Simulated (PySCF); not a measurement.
Species: (Me)3Zr-S-SiH3, C3H12SSiZr (singlet state).
Bonds: Zr1–C2, Zr1–C3, Zr1–C4, Zr1–S5, S5–Si6. Hydrogens: H7, H8, H9 on C2; H10, H11, H12 on C3; H13, H14, H15 on C4; H16, H17, H18 on Si6.

Method used: PySCF, PBE0-D3(BJ)/def2-SVP geometry optimisation, gas phase, def2 core potentials past Kr.

Q: How far are the bound atoms from Zr1?

A: 4 atoms: C4 2.206 Å, C3 2.206 Å, C2 2.207 Å, S5 2.465 Å. The nearest atom not counted as bound is H16, at 2.73 Å.

Q: List the angles at Zr1.

A: 
```csv
angle,degrees,distance of the outer atoms (Å)
C3–Zr1–S5,112.2,3.88
C4–Zr1–S5,112.2,3.88
C3–Zr1–C4,109.7,3.61
C2–Zr1–S5,109.0,3.81
C2–Zr1–C3,107.0,3.55
C2–Zr1–C4,106.4,3.53
```

Q: What is the shape at Zr1?

A: Tetrahedral: angles from 106.4° to 112.2°; τ4 = (360° − α − β)/141° = 0.96 with α and β the two widest (0 for a square, 1 for a tetrahedron).

Q: What are the other bond lengths?

A: C2–H7 and 8 like bonds 1.106 Å; S5–Si6 2.130 Å; Si6–H16 1.509 Å; Si6–H17, Si6–H18 1.491 Å.

Q: Give some angles away from the centre.

A: Zr1–S5–Si6 89.0°.

Q: What are the rotational constants (commonest isotopes, rigid rotor)?

A: A = 1928, B = 942.8, C = 878.0 MHz: an asymmetric top.

Point group: near Cs, missed by 0.18 Å at most; the miss may be what the optimiser left on a soft mode. Charge 0, singlet. Stationary, but not proved a minimum.

The PBE0-D3(BJ)/def2-SVP geometry optimisation behind this (18 atoms in its input) took 7.8 min of wall time on one thread of Arm Neoverse V1, with a peak memory of 0.71 GiB. The host was shared with other jobs.
